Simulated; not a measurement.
Results at the PBE0-D4/def2-TZVP geometry: LUMO energy (PBE0/def2-TZVPP) -1.66 eV; size of the dipole moment (ωB97M-V/def2-TZVPP) 1.26 D; HOMO–LUMO gap (B3LYP/def2-TZVPP) 5.63 eV.

Each molecule was computed in one conformer, which needn't be the lowest.

(1) Which molecule gave them?
A. `BrC1O[SiH2]1`
B. `C[Si](C)(F)BF`
C. `C[SiH](Cl)[SnH3]`
D. `C[SiH2]CB(F)F`

## Answers

(1) B. The others give `C[SiH2]CB(F)F`: 0.10, 1.66, 8.79; `BrC1O[SiH2]1`: -1.13, 2.87, 5.81; `C[SiH](Cl)[SnH3]`: -0.28, 1.72, 7.00.

B3LYP here is the variant with VWN-RPA as its local correlation; programs differ in this.

Wall-clock times of runs on species here: PBE0-D4/def2-TZVP vibrational analysis (2 runs), 1.8 to 3.2 min each. They ran on 2 to 4 threads of Arm Neoverse V1 or Arm Neoverse V2. Shared hosts; development build.
